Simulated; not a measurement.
Program: an electronic-structure code. Geometries: PBE0-D4/def2-TZVP. ΔE: electronic, gas phase. CBS: MP2 limit from def2 TZ/QZ plus the TZ coupled-cluster correction, frozen cores. Functionals use def2-TZVPP. HSE06 is defined as in plane-wave codes. def2 core potentials past Kr. For In outer-core shells are correlated without core-valence functions, which leaves a few kJ/mol of doubt a bond. One conformer a species, not always the lowest.

`CC(C)(C)[NH][In]([F])[F]` + `CCN` → `CCNC(C)(C)C` + `[NH2][In]([F])[F]`  (substitution at a C–N bond)

**Question.** Is it downhill or uphill in electronic energy at CCSD(T)/CBS, and by how much? (Estimate.)

**Answer.** The calculation gave: Uphill: ΔE = +11.8 kJ/mol.

**Question.** What do these levels give: r2SCAN-D4, B97M-V, r2SCANh-D4, BLYP, HSE06, MP2/def2-QZVPP? (Estimate.)

**Answer.** Computed: r2SCAN-D4 10.2, B97M-V 9.2, r2SCANh-D4 9.2, BLYP 13.5, HSE06 9.2, MP2/def2-QZVPP 11.3 kJ/mol.

Largest T1 diagnostic among the species: 0.016.

From BLYP to BHLYP (50 % exact exchange), in def2-TZVPP and without D4, ΔE moves by −5.8 kJ/mol. Leaving LDA and LC-ωPBE aside and taking each functional with its dispersion term where it has one, the values, not all of them listed here, spread over 6.0 kJ/mol, from ωB97M-V to BLYP-D4. LDA lies −4.3 kJ/mol from PBE without D4. At CCSD(T), def2-SVP lies +4.2 kJ/mol from the extrapolated value and def2-TZVPP −2.0 kJ/mol.

Wall-clock times of runs on species here (6 to 22 atoms): BLYP-D4/def2-TZVPP single point (4 runs), 0.95 to 2.7 s each on 2 to 3 threads, plus one NVIDIA H100 GPU for 2 of the runs; PBE0-D4/def2-TZVP vibrational analysis (2 runs), 47 to 66 s each on 2 threads. The processor wasn't recorded. Some GPUs were shared, and the program was a development build.
